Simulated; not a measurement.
Start from `O=CB(O)O` and change one atom or group to get `OB(O)[SiH2]F`.

PBE0-D4/def2-TZVP geometries, multiplicity 1. Each molecule was computed in one conformer, which needn't be the lowest.

| property | `O=CB(O)O` |
| --- | --- |
| HOMO–LUMO gap (PBE0/def2-TZVPP) / eV | 5.47 |
| HOMO energy (B3LYP/def2-TZVPP) / eV | -7.24 |
| LUMO energy (PBE0/def2-TZVPP) / eV | -1.99 |
| ideal-gas entropy at 298 K and 1 bar (rigid rotor, harmonic PBE0-D4/def2-TZVP) / J/(mol·K) | 305 |
| size of the dipole moment (B3LYP/def2-TZVPP) / D | 1.65 |
| HOMO–LUMO gap (ωB97M-V/def2-TZVPP) / eV | 10.18 |

**Question.** Give the same properties after the change, and the shifts. (Best estimate.)

**Answer.** The program gave:
| property | `OB(O)[SiH2]F` | shift |
| --- | --- | --- |
| HOMO–LUMO gap (PBE0/def2-TZVPP) / eV | 7.59 | 2.12 |
| HOMO energy (B3LYP/def2-TZVPP) / eV | -8.16 | -0.92 |
| LUMO energy (PBE0/def2-TZVPP) / eV | -0.76 | 1.23 |
| ideal-gas entropy at 298 K and 1 bar (rigid rotor, harmonic PBE0-D4/def2-TZVP) / J/(mol·K) | 345 | 40 |
| size of the dipole moment (B3LYP/def2-TZVPP) / D | 2.66 | 1.01 |
| HOMO–LUMO gap (ωB97M-V/def2-TZVPP) / eV | 11.64 | 1.46 |

With PBE0 the HOMO falls by 0.89 eV and the LUMO rises by 1.23 eV, so the gap widens by about 2.12 eV. PBE moves the HOMO by -1.14 eV and ωB97M-V by -0.69 eV. The zero-point energy changes by 2.2 kJ/mol with +3 modes. Dipoles are sizes alone; their direction can turn. Modes under 60 cm⁻¹, often nearly free rotors, make the harmonic entropy too high.

B3LYP here is the variant with VWN-RPA as its local correlation; programs differ in this.

Positive LUMOs are unbound, so they and the gaps depend on the basis.

Wall times of runs on species here (8 to 9 atoms): PBE0-D4/def2-TZVPP single point (2 runs), 1.8 to 3.8 s each; B97M-V/def2-TZVPP single point (2 runs), 4.3 to 11 s each; wB97M-V/def2-TZVPP single point (2 runs), 5 to 14 s each; PBE0-D4/def2-TZVP relaxation (2 runs), 15 to 78 s each; PBE0-D4/def2-TZVP vibrational analysis (2 runs), 63 s to 3.1 min each. They ran on 2 threads of Intel Xeon 6975P-C or Intel Xeon Platinum 8259CL. The hosts were shared, so the times are rough. The program was a development build.
